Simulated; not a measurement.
Results at the PBE0-D4/def2-TZVP geometry: HOMO energy (PBE0/def2-TZVPP) -6.11 eV; HOMO energy (B3LYP/def2-TZVPP) -5.95 eV; LUMO energy (PBE0/def2-TZVPP) -1.36 eV.

Each molecule was computed in one conformer, which needn't be the lowest.

Problem. Which molecule gave them?
A. `P[O][SbH2]`
B. `O=C1CC1`
C. `C[SiH2][AlH][OH]`
D. `C[SiH]1[O][Al]1[OH]`

Solution. D. The others give `C[SiH2][AlH][OH]`: -7.28, -7.10, -1.24; `P[O][SbH2]`: -6.84, -6.64, -1.56; `O=C1CC1`: -6.97, -6.76, -0.93.

B3LYP here is the variant with VWN-RPA as its local correlation; programs differ in this.

Wall-clock times of runs on species here: PBE0-D4/def2-TZVP vibrational analysis (3 runs), 39 s to 2.4 min each. They ran on 2 to 4 threads of various AMD EPYC, Arm Neoverse and Intel Xeon processors. Shared hosts; development build.
